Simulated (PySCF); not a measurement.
# Bh⁶³⁺: ionisation energy

Bh⁶³⁺ [Kr] 4d8 (3F) → Bh⁶⁴⁺ [Kr] 4d7 (4F), as a difference of total energies. Computed with PySCF 2.14 in an uncontracted even-tempered set (18 s from 10 bohr⁻², ratio 2.5; 14 p from 14 bohr⁻², ratio 2.5; 8 d from 14 bohr⁻², ratio 2.5; 4 f from 62 bohr⁻², ratio 2.7; 3 g from 93 bohr⁻², ratio 2.7), with the spin-free X2C one-electron Hamiltonian (Gaussian nucleus). Correlated levels: outer shells: [Ar] 3d10 frozen; virtual orbitals above 40 to 60 times the deepest correlated orbital energy dropped. The calculations carry no spin-orbit coupling.

```json
{"method": "UHF", "ionisation energy (eV)": "4440.5"}
{"method": "LDA", "ionisation energy (eV)": "4442.5"}
{"method": "PBE", "ionisation energy (eV)": "4442.6"}
{"method": "PBE0", "ionisation energy (eV)": "4442.7"}
{"method": "r2SCAN", "ionisation energy (eV)": "4443.2"}
{"method": "MP2 (outer shells)", "ionisation energy (eV)": "4440.9"}
{"method": "SCS-MP2 (outer shells)", "ionisation energy (eV)": "4441.0"}
```

Spin-orbit coupling is strong in these open shells (close to jj coupling). The scalar numbers leave it out and a first-order estimate fails, so it can dominate the gap to the real levels.

Breit and QED terms and the two-electron picture change are absent.

For comparison: 4390 ± 19 eV (theoretical estimate listed by NIST; NIST Atomic Spectra Database, ionization energies).
